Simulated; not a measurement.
Program: an electronic-structure code.

The input (input.yaml):

```yaml
crystal:
  lattice:
    - [6.62, 0.0, 0.0]
    - [4.965, 8.599632, 0.0]
    - [0.0, 0.0, 20.91421]
  atoms:
    - { symbol: Sc, position: [-0.1666667, 0.2222222, 0.0478144] }
    - { symbol: Sc, position: [0.3333333, 0.2222222, 0.0478144] }
    - { symbol: Sc, position: [-0.1666667, 0.5555556, 0.0478144] }
    - { symbol: Sc, position: [0.3333333, 0.5555556, 0.0478144] }
    - { symbol: Sc, position: [-0.1666667, 0.8888889, 0.0478144] }
    - { symbol: Sc, position: [0.3333333, 0.8888889, 0.0478144] }
    - { symbol: Sc, position: [-0.00664755, 0.02404808, 0.17114491] }
    - { symbol: Sc, position: [0.49008171, 0.01845608, 0.16160426] }
    - { symbol: Sc, position: [0.01006664, 0.35738566, 0.16092543] }
    - { symbol: Sc, position: [0.47259578, 0.34510592, 0.17551454] }
    - { symbol: Sc, position: [-0.0218074, 0.69173541, 0.16538677] }
    - { symbol: Sc, position: [0.46871133, 0.70149218, 0.16760528] }
    - { symbol: Sc, position: [-0.15796019, 0.20870767, 0.3020623] }
    - { symbol: Sc, position: [0.30474602, 0.2457943, 0.29517784] }
    - { symbol: Sc, position: [-0.15710981, 0.57164023, 0.29933284] }
    - { symbol: Sc, position: [0.36093163, 0.55370816, 0.29587418] }
    - { symbol: Sc, position: [-0.17899798, 0.9110965, 0.29750923] }
    - { symbol: Sc, position: [0.32603479, 0.89811047, 0.28909392] }
    - { symbol: Sc, position: [0.05214626, -0.01017565, 0.41352937] }
    - { symbol: Sc, position: [0.49491882, 0.05186143, 0.41342324] }
    - { symbol: Sc, position: [0.01058009, 0.34512832, 0.41028386] }
    - { symbol: Sc, position: [0.54246959, 0.32166295, 0.42299794] }
    - { symbol: Sc, position: [0.05004291, 0.65000756, 0.42230586] }
    - { symbol: Sc, position: [0.51948824, 0.65015465, 0.42185421] }
    - { symbol: H, position: [0.20545149, 0.77156334, 0.4595897] }
basis:
  ecutwfc: 420.0
kpoints:
  mp_grid: { grid: [2, 1, 1] }
hamiltonian:
  xc: pbe
scf:
  occupations: { method: fermi_dirac, width: 0.1 }
  lower_state_search: "off"
  max_iter: 80
md:
  timestep: -0.5
  n_steps: 25
  ensemble: nve
  temperature: 1050.0
  initial_velocities: maxwell_boltzmann
  seed: 526742
  constraints: [{ sites: [0, 1, 2, 3, 4, 5] }]
```

Launched with:

```bash
$ dft run input.yaml --threads 2 --pin off --max-ram 5120MiB --backend cpu --events-out ev --progress --plain --runs-dir out
```

What does the program answer?

The program refused the input.

```
Error: invalid value for `md.timestep`: must be finite and > 0; got -0.5 fs
```

Cost: the PBE dynamics run behind this (25 atoms in its input) lasted 0.02 s of wall time on 2 threads of Intel Xeon Platinum 8488C (Sapphire Rapids). The host was shared, and the program was a development build.
